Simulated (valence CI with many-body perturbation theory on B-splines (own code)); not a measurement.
Sensitivity of CI+MBPT for Db34+

Calculated by configuration interaction combined with many-body perturbation theory (CI+MBPT): three valence electrons over a frozen Dirac-Fock core [Xe] 4f14, radial functions for each j: 6 s, 6 p, 5 d, 5 f, 1 g, with the one-electron correlation potential Σ1 (screened to all orders), the two-electron term Σ2, the three-electron term Σ3, Breit, model QED; selected single and double excitations, second order for the rest, scaled by the run's own slope (own B-spline code, finite nucleus).

The last digits are not significant, and no measured levels were compared; by estimate large intervals hold to a few tenths of a per cent, small ones and those within an open d or f shell to about a per cent. Only levels of the ground parity were solved; by the run's estimate the other parity begins above the list, which can be wrong where configurations are misplaced.

The reference run has the lowest level (5d3/2^3) J=3/2 and an ionisation energy of 1128.23 eV. Its largest variational space holds 2275 state functions.

Levels are named by their leading jj configuration (3d3/2^4 stands for four electrons in 3d with j = 3/2), which in mixed levels can hold well under half, so a name can repeat and another be missing. Letters in brackets count levels of one name in rising energy.

Changed runs:
A. logarithmic knot step 0.27 → 0.33; shift of the energy in Σ1 (hartree) 0 → 15.211
B. core polarisation of operators on → off
C. size limit of the variational space 10000 → 1500
D. scale of Σ2 1 → 3 (bad on purpose)

Excitation energies of the reference run in cm⁻¹, and shifts in cm⁻¹:

```tsv
Level	Reference	A	B	C	D
(5d3/2^2 5d5/2) J=5/2 [a]	195997	+1340	0	+1.7	+1213
(5d3/2^2 5d5/2) J=3/2	208434	+1330	0	0	+261
(5d3/2^2 5d5/2) J=7/2	221241	+1354	0	-0.1	-1365
(5d3/2^2 5d5/2) J=1/2	221327	+1338	0	0	-208
(5d3/2^2 5d5/2) J=9/2	221389	+1338	0	0	-2534
(5d3/2^2 5d5/2) J=5/2 [b]	275191	+1379	0	+5.4	-2547
(5d3/2 5d5/2^2) J=7/2 [a]	413123	+2675	0	+0.1	+2620
(5d3/2 5d5/2^2) J=9/2	425634	+2690	0	0	+771
(5d3/2 5d5/2^2) J=3/2 [a]	434460	+2684	0	0	+3295
(5d3/2 5d5/2^2) J=1/2	441342	+2689	0	0	+2859
(5d3/2 5d5/2^2) J=5/2 [a]	442641	+2667	0	+1.0	+70
(5d3/2 5d5/2^2) J=11/2	447963	+2688	0	0	-2406
Ionisation energy (eV)	1128.23	+0.52	0	0	+2.71
```

No effect on these energies: B.

Cost: 5 timed runs behind this needed 47 to 56 s of wall time each (median 53 s), on one thread of Arm Neoverse V1. The hosts were shared with other jobs.
